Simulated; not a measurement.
Frontier orbitals of CH₃AlClI (`[CH3][Al]([Cl])[I]`).

Charge 0, multiplicity 1. Correlated methods include outer-core shells of I, which these sets cover unevenly. I: def2 effective core potential. Geometry: relaxed with PBE0-D4/def2-TZVP. Basis def2-TZVPP, the Gaussian-basis code of the program.

| functional | HOMO (eV) | LUMO (eV) | gap (eV) |
| --- | --- | --- | --- |
| LDA (SPW92) | -6.83 | -2.20 | 4.63 |
| PBE | -6.67 | -1.94 | 4.73 |
| PBE0 | -7.82 | -1.20 | 6.62 |
| HSE06 (plane-wave form) | -7.42 | -1.57 | 5.85 |
| LC-ωPBE | -10.42 | 0.82 | 11.24 |
| ωB97M-V | -9.94 | 0.47 | 10.41 |
| HF | -10.32 | 1.65 | 11.97 |

A quarter of exact exchange (PBE0) shifts PBE's HOMO by −1.15 eV and its LUMO by +0.74 eV; full exchange at long range (ωB97M-V) shifts them by −3.27 and +2.41 eV. The gap opens from 4.73 to 10.41 eV, since occupied levels lose self-interaction and empty ones feel all the electrons. A positive LUMO is unbound and depends on the basis.

LC-ωPBE has ω = 0.4 bohr⁻¹.

Wall times of runs on this molecule (7 atoms): PBE0-D4/def2-TZVPP single point, 3.7 s; B97M-V/def2-TZVPP single point, 8 s; wB97M-V/def2-TZVPP single point, 14 s; PBE0-D4/def2-TZVP relaxation, 23 s; PBE0-D4/def2-TZVP vibrational analysis, 2.1 min. They ran on 2 threads (processor not recorded). The program was a development build.
